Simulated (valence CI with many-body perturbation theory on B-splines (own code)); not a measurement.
# Es27+: input, log and results

Calculated by relativistic CI+MBPT: four valence electrons over a frozen Dirac-Fock core [Xe] 4f14, a basis of 9 s, 9 p, 10 d, 8 f, 5 g, 3 h, 1 i functions for each j, with the one-electron correlation potential Σ1 (screened to all orders), the two-electron term Σ2, the three-electron term Σ3, Breit, model QED; selected single and double excitations, second order for the rest (own B-spline code, finite nucleus).

Command, and the settings that its task file holds:

```sh
python run_cv.py task.json out
```

```
atom Es  Z=99  mass_number=252  rms_radius_fm=5.8505
core [Xe] 4f14
valence 5d4
avg = 1
basis = L
breit = 1
cap = 40000
capref = 1200
cscale = 1
de = 0.0
dress = 0
eps = 2e-08
h = 0.27
hh = 1
l2 = 3
lcore = 6
maxit = 60
n2 = 5
natural = 1
nlev = 60
nno = [6, 6, 7, 6, 4, 3, 1]
nroot = 26
nsp = [3, 3, 3, 2, 1, 0, 0]
pt2 = 1
qed = 1
rpa = 1
s1 = 1
s2 = 1
s3 = 1
screen = 1
tol = 2e-05
```

(1) Roughly how long does this run take on one core of Intel(R) Xeon(R) Platinum 8559C (Emerald Rapids), and how much memory?

Log. The first blocks belong to the next ion, which gives the ionisation energy. Fields: 2J, parity (1 odd), roots, reference size, generating configurations, candidates as configurations/state functions, variational space P, stored matrix elements, Davidson steps; e2 is the range of second-order energies in hartree. The first line gives the box (bohr), its intervals, the orbitals and the steps of their self-consistent field. Window is the range of levels sought, series limit the energy at which the first omitted orbital would enter, core excitation an estimate of the first excitation out of the core, left out the lowest levels not solved, and shifts from estimates the range by which levels moved from their first estimate, all in cm⁻¹.

```
rmax 6.7 intervals 59 orbitals 81 references ['5d4', '5d3 5f', '5d3 6s', '5d3 6p', '5d2 5f2'] scf 5 t 1.8
2J=3 par=0 roots 2 ref 47 generators 4 cand 4550/11496 P 1139/2872 nnz 2.4e+06 it 5
2J=3 par=0 roots 2 ref 47 generators 9 cand 6211/15597 P 1681/4314 nnz 4.8e+06 it 4
   second order: generators 14 cand 9737/24665 e2 -0.00002 -0.00001
reference levels 784, estimated 34, window 644469 1/cm; series limit 3775049, core excitation 965087
2J=0 par=0 roots 5 ref 23 generators 9 cand 13749/34148 P 3031/6119 nnz 6.3e+06 it 5
2J=0 par=0 roots 5 ref 23 generators 15 cand 19100/49868 P 4088/8687 nnz 9.9e+06 it 5
   second order: generators 25 cand 26915/74227 e2 -0.00005 -0.00002
2J=2 par=0 roots 4 ref 54 generators 7 cand 15050/100269 P 1526/7998 nnz 1.5e+07 it 5
2J=2 par=0 roots 4 ref 54 generators 11 cand 16954/117426 P 3232/17265 nnz 5.6e+07 it 7
   second order: generators 21 cand 27199/204225 e2 -0.00007 -0.00004
2J=8 par=0 roots 7 ref 80 generators 8 cand 15418/188358 P 988/7991 nnz 1.5e+07 it 4
2J=8 par=0 roots 7 ref 80 generators 14 cand 17787/233530 P 2992/25421 nnz 1.3e+08 it 5
   second order: generators 27 cand 27790/413282 e2 -0.00017 -0.00009
2J=4 par=0 roots 8 ref 80 generators 11 cand 15416/152242 P 1132/8000 nnz 1.4e+07 it 5
2J=4 par=0 roots 8 ref 80 generators 16 cand 20637/218900 P 3528/26104 nnz 1.2e+08 it 8
   second order: generators 32 cand 30026/325837 e2 -0.00011 -0.00005
2J=6 par=0 roots 6 ref 85 generators 7 cand 15438/181142 P 957/7994 nnz 1.5e+07 it 5
2J=6 par=0 roots 6 ref 85 generators 13 cand 20796/265362 P 2896/24852 nnz 1.2e+08 it 5
   second order: generators 24 cand 27863/385584 e2 -0.00014 -0.00008
2J=10 par=0 roots 2 ref 61 generators 3 cand 12056/148899 P 970/7997 nnz 1.6e+07 it 4
2J=10 par=0 roots 2 ref 61 generators 7 cand 14500/169142 P 2575/21548 nnz 1.1e+08 it 5
   second order: generators 14 cand 20498/289598 e2 -0.00009 -0.00008
2J=12 par=0 roots 2 ref 43 generators 2 cand 3809/23850 P 1222/7983 nnz 1.6e+07 it 4
2J=12 par=0 roots 2 ref 43 generators 8 cand 16754/190759 P 2731/18276 nnz 7.6e+07 it 5
   second order: generators 12 cand 18191/219664 e2 -0.00007 -0.00007
left out: unestimated 1316335, estimated none, shifts from estimates -65 to 29
operators 6.8
```

The Davidson iterations converged.

No measured spectrum was set against this ion. As an estimate, large intervals hold to a few tenths of a per cent, small ones and those within an open d or f shell to about a per cent. Only levels of the ground parity were solved; by the run's estimate the other parity begins above the list, which can be wrong where configurations are misplaced.

| Item | Value |
| --- | --- |
| Valence energy | -124.098 hartree |
| Ionisation energy | 791.8 eV (NIST: 790 ± 4 eV (theoretical)) |
| Reference configurations for the orbitals | 5d4, 5d3 5f, 5d3 6s, 5d3 6p, 5d2 5f2 |
| Radial orbitals | 81 |
| Box radius | 6.73 bohr |
| Largest variational space | 26104 |
| Lowest levels | (5d3/2^4) J=0 0, (5d3/2^3 5d5/2) J=1 122570, (5d3/2^3 5d5/2) J=4 149360, (5d3/2^3 5d5/2) J=2 152880, (5d3/2^3 5d5/2) J=3 159630, (5d3/2^2 5d5/2^2) J=0 [a] 264070, (5d3/2^2 5d5/2^2) J=2 [a] 264820, (5d3/2^2 5d5/2^2) J=4 [a] 271410, (5d3/2^2 5d5/2^2) J=3 [a] 273450, (5d3/2^2 5d5/2^2) J=5 283630, (5d3/2^2 5d5/2^2) J=1 291020, (5d3/2^2 5d5/2^2) J=6 291520, (5d3/2^2 5d5/2^2) J=3 [b] 298340, (5d3/2^2 5d5/2^2) J=4 [b] 301010 cm⁻¹ |

Levels are named by their leading jj configuration (3d3/2^4 stands for four electrons in 3d with j = 3/2), which in mixed levels can hold well under half, so a name can repeat and another be missing. Letters in brackets count levels of one name in rising energy.

Results:

(1) 2.3 min on 1 thread of Intel(R) Xeon(R) Platinum 8559C (Emerald Rapids), with other jobs on the host, peak memory 1.3 GiB.
